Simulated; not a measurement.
CH$_{6}$NNbO$_{3}$, SMILES `C[N]=[Nb]([OH])([OH])[OH]`, relaxed with RKS PBE-D4/def2-SVP in the Gaussian-basis code of the program from a rough embedded geometry. The force threshold is 0.03 eV/Å; the program also tests the step.

Charge 0, multiplicity 1. Nb: def2 effective core potential.

Start:

```xyz
12

C    -0.216   -1.916   -0.353
N     0.711   -0.839   -0.458
Nb    0.332    0.890    0.262
O     2.026    2.119   -0.066
O    -1.286    1.671   -0.623
O     0.055    0.736    2.280
H     0.137   -2.797   -0.820
H    -1.170   -1.533   -0.837
H    -0.469   -2.083    0.776
H     1.933    2.257   -1.025
H    -1.287    1.291   -1.506
H    -0.766    0.206    2.371
```

```
        step  energy (eV)  largest force (eV/Å)  largest move (Å)
           1  -10304.1792                 4.353             0.000
           2  -10305.5460                 1.239             0.194
           3  -10305.7427                 1.518             0.199
           4  -10305.8711                 1.487             0.195
           5  -10306.1239                 0.695             0.200
           6  -10306.2669                 0.306             0.200
           7  -10306.3367                 0.176             0.200
           8  -10306.3687                 0.075             0.200
9 (rejected)  -10306.3673                 0.326             0.066
          10  -10306.3705                 0.033             0.032
          11  -10306.3717                 0.006             0.052
```

End:

```xyz
12

C    -0.125   -1.992   -0.481
N    -0.030   -0.612   -0.149
Nb    0.074    1.105    0.267
O     1.802    1.762   -0.263
O    -1.320    2.035   -0.675
O    -0.163    1.282    2.167
H     0.798   -2.361   -0.984
H    -0.977   -2.193   -1.171
H    -0.280   -2.625    0.423
H     2.544    1.307   -0.693
H    -1.996    1.691   -1.283
H    -0.326    0.601    2.841
```

Run time 12 s (4 threads of an Intel Xeon 6975P-C on a shared host); peak host memory 0.2 GiB.
